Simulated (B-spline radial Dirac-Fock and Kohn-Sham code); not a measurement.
Model: Dirac-Fock ΔSCF + Breit + QED. Program: a radial B-spline solver. Free atoms and ions in their tabulated ground configurations, energies from the vacuum level.

Question: Order these levels by binding energy, lowest first.
A. Np²⁺ 3s
B. Cm⁷⁺ 3p1/2
C. Rn²⁺ 3s
D. Cs²⁺ 2p1/2
E. Gd²⁺ 2p3/2
F. Lr⁶⁺ 3s

Answer: C (4511.0 eV), D (5385.1 eV), A (5762.8 eV), B (6054.4 eV), E (7269.6 eV), F (8033.5 eV).

Values without a named source are computed, but for edge energies of neutral atoms, which are taken from tables.
